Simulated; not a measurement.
Reaction (cleavage of the Si–B bond): `COB[SiH2][SiH3]` + `BN` → `BN[SiH2][SiH3]` + `BOC`

Isolated molecules relaxed with PBE0-D4/def2-TZVP; ΔE leaves out vibrations. CBS: MP2 limit from def2 TZ/QZ plus the TZ coupled-cluster correction, frozen cores. This one scheme is used for every species. DFT in def2-TZVPP. B3LYP here is the variant with VWN-RPA as its local correlation; programs differ in this. One conformer a species, not always the lowest.

`COB[SiH2][SiH3]`:

Cartesian coordinates in Å:
```
C -2.731 0.896 -0.141
O -1.467 0.615 0.434
B -0.772 -0.493 0.143
Si 1.055 -0.737 0.972
Si 2.672 -0.071 -0.589
H -2.666 1.842 -0.683
H -3.465 0.999 0.660
H -3.037 0.100 -0.824
H -1.235 -1.288 -0.640
H 1.246 0.064 2.215
H 1.313 -2.171 1.292
H 2.557 -0.883 -1.831
H 4.051 -0.233 -0.052
H 2.479 1.359 -0.955
```

`BN`:

Cartesian coordinates in Å:
```
B -0.546 0.253 -0.322
N 0.562 -0.260 0.331
H -0.453 0.547 -1.479
H -1.568 0.389 0.287
H 0.555 -0.528 1.301
H 1.451 -0.401 -0.118
```

`BN[SiH2][SiH3]`:

```xyz
12

B    -1.048   -2.035   -0.582
N    -0.742   -1.019    0.329
Si    0.775   -0.155    0.467
Si    0.504    2.109   -0.079
H    -0.205   -2.397   -1.353
H    -2.142   -2.524   -0.576
H    -1.480   -0.737    0.959
H     1.282   -0.254    1.865
H     1.738   -0.813   -0.450
H     0.088    2.258   -1.500
H    -0.547    2.715    0.786
H     1.776    2.851    0.134
```

`BOC`:

Cartesian coordinates in Å:
```
B -0.622 -1.188 0.148
O -0.680 0.086 -0.259
C 0.421 0.965 -0.149
H 0.392 -1.625 0.628
H -1.612 -1.846 0.009
H 1.285 0.464 0.297
H 0.683 1.329 -1.144
H 0.133 1.816 0.471
```

```tsv
level	ΔE (kcal/mol)
PBE-D4	-6.7
PBE0-D4	-8.2
ωB97X-V	-10.7
B2PLYP	-11.5
PBE	-6.5
B3LYP	-10.5
HF/def2-QZVPP	-15.5
CCSD/CBS(def2)	-11.9
```

Question: What does CCSD(T)/CBS give? (Best estimate.)

Answer: The calculation gave: -11.3 kcal/mol. The listed levels differ from it by 4.6, 3.1, 0.6, -0.2, 4.8, 0.8, -4.2, -0.6 kcal/mol.

Largest T1 diagnostic among the species: 0.015.

In def2-TZVPP, CCSD(T) changes the Hartree–Fock value by +4.2 kcal/mol (the triples alone add +0.6 kcal/mol) and MP2 changes it by +2.6 kcal/mol. From PBE to PBE0 (25 % exact exchange), in def2-TZVPP and without D4, ΔE moves by −1.6 kcal/mol.

CCSD(T)/CBS has its own doubt, a few kJ/mol and more with outer-core shells, so smaller differences from it don't rank the levels.

Wall times of runs on species here (6 to 14 atoms): PBE-D4/def2-TZVPP single point (4 runs), 0.7 to 3 s each on 2 to 4 threads; PBE0-D4/def2-TZVPP single point (4 runs), 0.65 to 4.1 s each on 2 to 4 threads; MP2/def2-QZVPP single point (3 runs), 5 to 33 s each on 4 threads; PBE0-D4/def2-TZVP relaxation (4 runs), 3.3 to 32 s each on 2 to 4 threads; PBE0-D4/def2-TZVP vibrational analysis (3 runs), 9 s to 2 min each on 2 to 4 threads; CCSD(T)/def2-TZVPP single point (4 runs), 2.1 s to 16 min each on 2 to 4 threads. They ran on Arm Neoverse V1 or Arm Neoverse V2 (where recorded). Some hosts were shared, and the program was a development build.
